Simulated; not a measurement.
Values are calculated unless marked as measured or tabulated.
All-electron atom: Bh+ in [Rn] 5f14 6d4 7s2.

Code: a radial shooting solver on a logarithmic mesh with Libxc functionals. Model: scalar-relativistic Kohn-Sham, PBE, spin-polarised, spherical densities, point nucleus; open shells are filled with parallel spins first (spin-orbit coupling, left out, can overturn this in heavy ions); hard spherical wall at 6 bohr.

Energy parts (Ry):
total: -83137.8305
kinetic: 107312.0548
electron-nucleus: -219144.6544
Hartree: 29947.2273
exchange-correlation: -1252.4581

Orbitals (lengths in bohr, moments of r in powers of bohr; r(max) is where P^2 peaks):
| orbital | occ. | eigenvalue (Ry) | r(max) |
|---|---|---|---|
| 1s up | 1 | -12553.86 | 0.005884 |
| 1s down | 1 | -12553.86 | 0.005884 |
| 2s up | 1 | -2500.018 | 0.03729 |
| 2s down | 1 | -2500.011 | 0.03729 |
| 2p up | 3 | -1926.745 | 0.03390 |
| 2p down | 3 | -1926.738 | 0.03390 |
| 3s up | 1 | -661.1111 | 0.1073 |
| 3s down | 1 | -661.1089 | 0.1073 |
| 3p up | 3 | -507.3255 | 0.1147 |
| 3p down | 3 | -507.3233 | 0.1147 |
| 3d up | 5 | -406.8864 | 0.09468 |
| 3d down | 5 | -406.8818 | 0.09468 |
| 4s up | 1 | -183.9311 | 0.2379 |
| 4s down | 1 | -183.9255 | 0.2379 |
| 4p up | 3 | -134.1835 | 0.2632 |
| 4p down | 3 | -134.1786 | 0.2632 |
| 4d up | 5 | -95.91266 | 0.2657 |
| 4d down | 5 | -95.90665 | 0.2657 |
| 4f up | 7 | -59.02056 | 0.2251 |
| 4f down | 7 | -59.01489 | 0.2251 |
| 5s up | 1 | -45.61361 | 0.4777 |
| 5s down | 1 | -45.59970 | 0.4777 |
| 5p up | 3 | -29.35023 | 0.5431 |
| 5p down | 3 | -29.33851 | 0.5431 |
| 5d up | 5 | -15.76408 | 0.6002 |
| 5d down | 5 | -15.75281 | 0.6003 |
| 5f up | 7 | -3.32641 | 0.6862 |
| 5f down | 7 | -3.29414 | 0.6858 |
| 6s up | 1 | -7.91156 | 0.9729 |
| 6s down | 1 | -7.84552 | 0.9705 |
| 6p up | 3 | -3.91957 | 1.191 |
| 6p down | 3 | -3.78740 | 1.183 |
| 6d up | 4 | -0.99151 | 1.640 |
| 6d down | 0 | -0.81612 | 1.628 |
| 6f up | 0 | 0.35903 | 3.623 |
| 6f down | 0 | 0.44347 | 3.755 |
| 7s up | 1 | -1.13193 | 2.332 |
| 7s down | 1 | -0.98368 | 2.370 |
| 7p up | 0 | -0.44845 | 3.118 |
| 7p down | 0 | -0.35418 | 3.201 |
| 7d up | 0 | 0.29072 | 4.078 |
| 7d down | 0 | 0.36052 | 4.129 |

The highest occupied level is 7s down at -13.384 eV. Summed over all electrons, <r^2> = 70.28 bohr^2, which gives a Langevin (diamagnetic) susceptibility term of -55.7 x 10^-6 cm^3/mol. The pressure on the wall is 1.61 GPa. The density falls to 0.001 e/bohr^3 at r = 4.31 bohr. Spin moment in Bohr magnetons: 4.

Run time: the run behind this needed 0.38 s of wall time on one thread (processor not recorded).
